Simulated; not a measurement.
Reactions of ClH$_{5}$SSi$_{2}$ (`[SiH3]S[SiH2]Cl`).

Computed with an electronic-structure code on PBE0-D4/def2-TZVP structures; ΔE is electronic, products minus reactants. CBS: MP2 limit from def2 TZ/QZ plus the TZ coupled-cluster correction, frozen cores. This one scheme is used for every species. DFT in def2-TZVPP. def2 core potentials past Kr. For Ge, W outer-core shells are correlated without core-valence functions, which leaves a few kJ/mol of doubt a bond. Scalar relativity is left out up to krypton. One conformer a species, not always the lowest.

```
                                                                                       reaction  CCSD(T)/CBS(def2) (eV)
         `[SiH3]S[SiH2]Cl` + `C[O][Al]([NH2])[SiH3]` → `CO[SiH2]S[SiH2]Cl` + `[NH2][AlH][SiH3]`                    0.37
                                               `[SiH3]S[SiH2]Cl` + H₂O → `O[SiH2]S[SiH3]` + HCl                    0.03
                                   `[SiH3]S[SiH2]Cl` + `[SiH3]S` → `[SiH3]S[SiH2]S[SiH3]` + HCl                    0.23
                                              `[SiH3]S[SiH2]Cl` + H–F → `F[SiH2]Cl` + `[SiH3]S`                   -0.70
                                              `[SiH3]S[SiH2]Cl` + H–F → `F[SiH3]` + `S[SiH2]Cl`                       ?
                        `[SiH3]S[SiH2]Cl` + `O[Si](O)(O)F` → `O[Si](O)(F)O[SiH3]` + `S[SiH2]Cl`                       ?
              `[SiH3]S[SiH2]Cl` + `[NH2][AlH][SiH2]S` → `[NH2][AlH][SiH2][SiH2]Cl` + `[SiH3]SS`                    1.55
                                        `[SiH3]S[SiH2]Cl` + `OCSP` → `O[SiH2]S[SiH2]Cl` + `CSP`                   -1.90
               `[SiH3]S[SiH2]Cl` + `[OH][Ge][O][SiH3]` → `[SiH3][O][Ge][O][SiH3]` + `S[SiH2]Cl`                       ?
`[SiH3]S[SiH2]Cl` + `[CH3][W]([CH3])(=[O])=[O]` → `C[SiH2]S[SiH3]` + `[CH3][W](=[O])(=[O])[Cl]`                   -0.53
```

(1) Fill in the missing values. (Best estimate.)

Largest T1 diagnostic: 0.023, for `[CH3][W]([CH3])(=[O])=[O]`.

## Answers

(1) The program gave: `[SiH3]S[SiH2]Cl` + H–F → `F[SiH3]` + `S[SiH2]Cl`: -0.64 eV; `[SiH3]S[SiH2]Cl` + `O[Si](O)(O)F` → `O[Si](O)(F)O[SiH3]` + `S[SiH2]Cl`: -0.43 eV; `[SiH3]S[SiH2]Cl` + `[OH][Ge][O][SiH3]` → `[SiH3][O][Ge][O][SiH3]` + `S[SiH2]Cl`: -0.36 eV.

Wall times of runs on species here (2 to 13 atoms): PBE0-D4/def2-TZVPP single point (26 runs), 0.15 to 7 s each on 2 to 4 threads, plus one NVIDIA H100 GPU for 3 of the runs; PBE0-D4/def2-TZVP relaxation (26 runs), 0.65 s to 3.8 min each on 2 to 4 threads, plus one NVIDIA H100 GPU for 4 of the runs; CCSD(T)/def2-TZVPP single point (26 runs), 0.25 s to 6.9 min each on 2 to 4 threads, plus one NVIDIA H100 GPU for 4 of the runs; PBE0-D4/def2-TZVP vibrational analysis (19 runs), 0.8 s to 4.5 min each on 2 to 4 threads, plus one NVIDIA H100 GPU for one of the runs. They ran on various AMD EPYC, Arm Neoverse and Intel Xeon processors (where recorded). Some hosts and some GPUs were shared, and the program was a development build.
